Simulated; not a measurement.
Cm II, configuration [Xe] 4f14 5d10 5f7 6p6 7s2 6f2 (not the ground configuration). Method: Dirac Kohn-Sham, RPBE, spin-unpolarised, spherical densities, finite nucleus; open shells are shared between the two j in proportion to 2j + 1; Fermi nuclear charge, rms radius 5.8153 fm; computed with a radial shooting solver on a logarithmic mesh with Libxc functionals. Some entries of the table are withheld. Estimate them.

orbital      occ.  eigenvalue (hartree)  <r^2> (bohr^2)  <1/r> (bohr^-1)
1s1/2           2             -4718.356       0.0002319            132.4
2s1/2           2             -896.6859        0.003390            33.82
2p1/2           2             -867.0245        0.002309            33.83
2p3/2           4             -692.8739        0.003469            23.94
3s1/2           2             -230.2558         0.02196            12.25
3p1/2           2             -216.4891         0.01961            12.17
3p3/2           4             -175.9143         0.02568            9.547
3d3/2           4                   (1)         0.01916            9.451
3d5/2           6                   (2)         0.02076            8.946
4s1/2           2             -60.92430          0.1009            5.256
4p1/2           2             -54.58780         0.09997            5.149
4p3/2           4             -43.78325          0.1264            4.252
4d3/2           4             -33.69327          0.1244              (3)
4d5/2           6             -31.73487          0.1326              (4)
4f5/2           6             -18.44976          0.1232            3.647
4f7/2           8             -17.92101          0.1271            3.581
5s1/2           2             -14.60576          0.4219            2.362
5p1/2           2             -12.05737          0.4532              (5)
5p3/2           4              -9.36965          0.5727              (6)
5d3/2           4              -5.61719          0.7042            1.698
5d5/2           6              -5.21405          0.7531            1.630
6s1/2           0              -2.91658             (7)            1.019
6p1/2           2              -2.12923           2.340           0.9188
6p3/2           4              -1.63843           3.051           0.7840
5f5/2           3                   (8)           1.512            1.161
5f7/2           4                   (9)           1.580            1.134
6d3/2           0              -0.70852           5.447           0.5827
6d5/2           0              -0.66233           5.893           0.5585
7s1/2           2              -0.63161           10.05           0.4257
6f5/2    0.857143              -0.11722           39.80           0.2112
6f7/2     1.14286              -0.11593           40.78           0.2084

Answer. 
(1) 3d3/2 eigenvalue (hartree): -154.0432
(2) 3d5/2 eigenvalue (hartree): -146.0136
(3) 4d3/2 <1/r> (bohr^-1): 4.076
(4) 4d5/2 <1/r> (bohr^-1): 3.898
(5) 5p1/2 <1/r> (bohr^-1): 2.252
(6) 5p3/2 <1/r> (bohr^-1): 1.915
(7) 6s1/2 <r^2> (bohr^2): 1.939
(8) 5f5/2 eigenvalue (hartree): -1.17125
(9) 5f7/2 eigenvalue (hartree): -1.11451

Timing: the calculation behind this took 0.3 s on one thread of Arm Neoverse N1. The host was shared, so the time is rough.
